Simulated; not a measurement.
Sr+, configuration [Kr] 5s1.

Calculated with a radial shooting solver on a logarithmic mesh with Libxc functionals: scalar-relativistic Kohn-Sham, PBE, spin-unpolarised, spherical densities, finite nucleus; Fermi nuclear charge, rms radius 4.224 fm.

Energy parts (eV):
part                       energy
total                  -86511.663
kinetic                 88714.903
electron-nucleus      -208112.486
Hartree                 35736.954
exchange-correlation    -2851.034

Orbitals (lengths in bohr, moments of r in powers of bohr; <r^-3> diverges for s and p1/2; r(max) is where P^2 peaks; r(90%) holds 90 % of the orbital's charge):
orbital  occ.  eigenvalue (eV)   r(max)     <r^2>  r(90%)  <r^-3>
1s          2        -15943.49  0.02553  0.002067  0.0701       -
2s          2        -2164.411   0.1451   0.03507   0.267       -
2p          6        -1923.916   0.1160   0.02766   0.245    1803
3s          2        -340.1824   0.4358    0.2779   0.730       -
3p          6        -262.5624   0.4308    0.2901   0.757   278.9
3d         10        -134.4226   0.3766    0.3027   0.808   35.24
4s          2         -47.2311    1.191     2.088    1.99       -
4p          6         -29.1142    1.326     2.805    2.34   31.14
5s          1          -8.3482    3.428     17.13    5.68       -
4d          0          -6.7900    1.995     9.599    4.58   1.321
5p          0          -5.4229    4.281     26.92    7.14   2.876

The highest occupied level is 5s at -8.348 eV. The electron density at the nucleus is 6.198e+04 e/bohr^3 (large components only). Summed over all electrons, <r^2> = 43.70 bohr^2, which gives a Langevin (diamagnetic) susceptibility term of -34.6 x 10^-6 cm^3/mol. The density falls to 0.001 e/bohr^3 at r = 4.47 bohr.

Run time: the calculation behind this needed 0.14 s on one thread (processor not recorded).
